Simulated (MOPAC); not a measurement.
Constitutional and geometric isomers with formula CH4OSi2. Gas-phase values, no solvent. One relaxed conformer stands for each flexible species; it need not be the lowest. Strings in code marks are SMILES.

Quantity: electronic energy of isomers of CH4OSi2 relative to `O=[SiH]C=[SiH2]` (O–Si–C–Si torsion 0°), in kcal/mol. Semi-empirical values (MOPAC) are differences of heats of formation.

Case: `O=C=[SiH][SiH3]`. Geometry of `[SiH](=C=O)[SiH3]` (neutral, multiplicity 1, Å):

```xyz
8

O      2.1623    -1.4672    -0.8554
C      1.6367    -0.4867    -0.6064
Si     0.8225     1.1704    -0.4716
Si    -1.1732     0.0262     0.1765
H      1.4587     1.3103     0.8897
H     -1.6758    -0.7609    -0.9762
H     -1.0626    -0.8725     1.3509
H     -2.1686     1.0803     0.4924
```

Task: Give the electronic energy of isomers of CH4OSi2 relative to `O=[SiH]C=[SiH2]` (O–Si–C–Si torsion 0°) at the level PM7 // B3LYP-D3(BJ)/def2-TZVP (MOPAC).

Result: 49.1 kcal/mol.
